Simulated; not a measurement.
Worked example: Sn(CH3)3Cl + C2H4 → SnH(CH3)3 + C2H3Cl

Species: Sn(CH3)3Cl (trimethyltin chloride), singlet; C2H4 (ethylene) `C=C`, singlet; SnH(CH3)3, singlet; C2H3Cl `C=CCl`, singlet. The partners trade Cl for H: Sn–Cl and C–H bonds give way to Sn–H and C–Cl.

Shapes, held fixed at every level: PBE0-D4/def2-TZVP. Programs: an electronic-structure code. The zero-point and thermal change to 298 K, harmonic and unscaled (PBE0-D4/def2-TZVP), is -10.0 kJ/mol.

At CCSD(T)/def2-TZVPP; 1 Eh = 2625.50 kJ/mol:

| species | energy (Eh) |
| --- | --- |
| Sn(CH3)3Cl | -792.964351 |
| C2H4 | -78.439959 |
| SnH(CH3)3 | -333.771268 |
| C2H3Cl | -537.569288 |

**Question.** Work out ΔH(298 K) of the reaction at this level.

**Answer.** 
1. Products less reactants: (-333.771268) + (-537.569288) − [(-792.964351) + (-78.439959)] = 0.063754 Eh = +167.4 kJ/mol.
2. With the thermal change: +167.4 + (-10.0) = +157.4 kJ/mol.

Other levels give +134.9 (SPW92/def2-TZVPP) to +180.1 kJ/mol (HF/def2-SVP). No measured value is set beside it here. For atoms past krypton def2 sets carry core potentials with scalar relativity. Outer-core shells of Sn are correlated, in sets that cover them unevenly.

Cost: 36 timed runs behind this (inputs of 6 to 14 atoms) took 0.3 s to 3.5 min of wall time each (median 3.8 s), on 2 to 4 threads of AMD EPYC 7R13 or Intel Xeon Platinum 8488C (where recorded), plus one NVIDIA H100 GPU for 9 of the runs. Some hosts and some GPUs were shared with other jobs. The program was a development build.
